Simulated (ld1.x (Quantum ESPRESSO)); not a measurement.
**Building the PAW potential for nitrogen (N) (PBE, scalar-relativistic).**

| Quantity | Value |
| --- | --- |
| Element | N (Z = 7) |
| Generator | ld1.x (Quantum ESPRESSO) 7.5 |
| Type | PAW |
| Functional | PBE |
| Relativity | scalar-relativistic |
| Frozen core | [He] |
| Valence charge | 5 |
| Reference configuration | 2s2 2p3 |
| Partial waves | 2s (bound): rcut 0.90, rcutus 1.00 bohr; 2s channel at 0.6 Ry: rcut 0.90, rcutus 1.00 bohr; 2p (bound): rcut 2.25, rcutus 2.70 bohr; 2p channel at 0.4 Ry: rcut 2.25, rcutus 2.70 bohr; 3d channel at 0.45 Ry: rcut 2.00, rcutus 2.70 bohr; 3d channel at 3 Ry: rcut 2.00, rcutus 2.70 bohr |
| Local potential | all-electron potential smoothed inside 2.25 bohr (lloc = -1) |
| Core correction | Bessel-smoothed model core inside 0.80 bohr |
| Augmentation charge | BESSEL, radius 0.65 bohr |

All-electron outer shells of the reference configuration (PBE, scalar-relativistic, ld1.x):

```tsv
shell	level (eV)	outermost node (bohr)	outermost maximum (bohr)
1s	-384.72	–	0.15
2s	-18.58	0.32	1.02
2p	-7.09	–	0.98
```

What the tests gave:

```
Configuration tests                       : test run stopped at test 1 of 7 (negative rho)
Lowest eigenvalue of the overlap operator : -4.34 (s channel); it is negative, so in a basis up to 400 Ry S is not positive definite and the file is unfit for use
```

The ghost test of this file was not conclusive. Its overlap operator is not positive definite in a basis up to 400 Ry (lowest eigenvalue s -4.34), so the file is unfit for use: the generalised eigenproblem breaks down once the basis is large enough, and its test numbers describe a broken file.

Generation and tests took about 0.73 s on one core of a shared server CPU.
